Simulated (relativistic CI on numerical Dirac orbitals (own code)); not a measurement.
## Electric-dipole lines of Pa XXXVII

Method of calculation: Dirac-Coulomb-Breit CI, KLI orbitals optimised for each configuration, model QED, unscaled Slater integrals (own radial code, finite nucleus).

Configurations in the expansion (outside the closed core [Ar] 3d10): 4s2.4p6.4d10.4f9, 4s2.4p6.4d9.4f10, 4s2.4p6.4d10.4f7.5s2, 4s2.4p5.4d10.4f10, 4s.4p6.4d10.4f10, 4p6.4d10.4f11, 4p6.4d10.4f10.5s. Levels of other configurations are missing.

| λ vac (nm) | Lower | Upper | A (s⁻¹) | E lower (cm⁻¹) | E upper (cm⁻¹) |
| --- | --- | --- | --- | --- | --- |
| 4.0131 | 4s2.4p6.4d10.4f9 4K°_17/2 [12] | 4s2.4p6.4d9.4f10 6K_19/2 [200] | 7.70e+09 | 116080 | 2607922 |
| 4.0234 | 4s2.4p6.4d10.4f9 4L°_19/2 [16] | 4s2.4p6.4d9.4f10 6K_19/2 [200] | 1.87e+08 | 122469 | 2607922 |
| 4.0662 | 4s2.4p6.4d10.4f9 4M°_21/2 [15] | 4s2.4p6.4d9.4f10 6L_21/2 [199] | 1.57e+09 | 119623 | 2578926 |
| 4.0709 | 4s2.4p6.4d10.4f9 4L°_19/2 [16] | 4s2.4p6.4d9.4f10 6L_21/2 [199] | 3.51e+09 | 122469 | 2578926 |
| 4.1356 | 4s2.4p6.4d10.4f9 2L°_17/2 [33] | 4s2.4p6.4d9.4f10 6K_19/2 [200] | 6.42e+08 | 189907 | 2607922 |
| 4.1590 | 4s2.4p6.4d10.4f9 4K°_17/2 [38] | 4s2.4p6.4d9.4f10 6K_19/2 [200] | 2.78e+07 | 203509 | 2607922 |
| 4.1613 | 4s2.4p6.4d10.4f9 4M°_19/2 [39] | 4s2.4p6.4d9.4f10 6K_19/2 [200] | 4.24e+07 | 204834 | 2607922 |
| 4.2023 | 4s2.4p6.4d10.4f9 2M°_19/2 [52] | 4s2.4p6.4d9.4f10 6K_19/2 [200] | 8.56e+06 | 228270 | 2607922 |
| 4.2121 | 4s2.4p6.4d10.4f9 4M°_19/2 [39] | 4s2.4p6.4d9.4f10 6L_21/2 [199] | 5.21e+08 | 204834 | 2578926 |
| 4.2371 | 4s2.4p6.4d10.4f9 2L°_17/2 [65] | 4s2.4p6.4d9.4f10 6K_19/2 [200] | 7.50e+08 | 247814 | 2607922 |
| 4.2500 | 4s2.4p6.4d10.4f9 2O°_21/2 [50] | 4s2.4p6.4d9.4f10 6L_21/2 [199] | 1.76e+07 | 225965 | 2578926 |
| 4.2541 | 4s2.4p6.4d10.4f9 2M°_19/2 [52] | 4s2.4p6.4d9.4f10 6L_21/2 [199] | 6.43e+06 | 228270 | 2578926 |
| 4.2885 | 4s2.4p6.4d10.4f9 4K°_17/2 [79] | 4s2.4p6.4d9.4f10 6K_19/2 [200] | 1.18e+09 | 276085 | 2607922 |
| 4.2965 | 4s2.4p6.4d10.4f9 2O°_23/2 [67] | 4s2.4p6.4d9.4f10 6L_21/2 [199] | 5.11e+05 | 251433 | 2578926 |
| 4.3157 | 4s2.4p6.4d10.4f9 2N°_19/2 [87] | 4s2.4p6.4d9.4f10 6K_19/2 [200] | 5.38e+06 | 290801 | 2607922 |
| 4.3304 | 4s2.4p6.4d10.4f9 2M°_17/2 [92] | 4s2.4p6.4d9.4f10 6K_19/2 [200] | 1.49e+05 | 298679 | 2607922 |
| 4.3704 | 4s2.4p6.4d10.4f9 2L°_17/2 [104] | 4s2.4p6.4d9.4f10 6K_19/2 [200] | 3.78e+07 | 319783 | 2607922 |
| 4.3704 | 4s2.4p6.4d10.4f9 2N°_19/2 [87] | 4s2.4p6.4d9.4f10 6L_21/2 [199] | 6.85e+04 | 290801 | 2578926 |
| 4.4382 | 4s2.4p6.4d10.4f9 2M°_17/2 [125] | 4s2.4p6.4d9.4f10 6K_19/2 [200] | 5.62e+04 | 354763 | 2607922 |
| 4.4580 | 4s2.4p6.4d10.4f9 2O°_21/2 [113] | 4s2.4p6.4d9.4f10 6L_21/2 [199] | 2.01e+05 | 335790 | 2578926 |
| 4.5280 | 4s2.4p6.4d10.4f9 2M°_19/2 [132] | 4s2.4p6.4d9.4f10 6L_21/2 [199] | 5.97e+04 | 370442 | 2578926 |
| 4.6513 | 4s2.4p6.4d10.4f9 2L°_17/2 [170] | 4s2.4p6.4d9.4f10 6K_19/2 [200] | 2.36e+06 | 457999 | 2607922 |

Terms are leading LS components. Brackets give the number of a level in order of energy, since labels repeat. The list gives strong lines, with weight on those to low levels, without lines whose two gauges differ by over a factor of 2.5, among the lowest 200 of 2570 levels, so that lines to higher ones, which can be the strongest, are missing. Levels whose partners in the same complex of configurations lie outside the list can be far off, and so can their lines. Rates are taken at the computed energies, electric ones in the length gauge.

At this charge energies of transitions that change n are usually good to better than 1 %, and those within a shell (Δn = 0) to a few per cent. Terms inside the open d or f shell come out 10 to 20 % too wide with unscaled integrals.

LS names give the leading component of a level, which can be under half, so a name can repeat, a term be missing and a line seem to break the LS rules.

The calculation behind this took 0.91 s of wall time on one thread (processor not recorded).
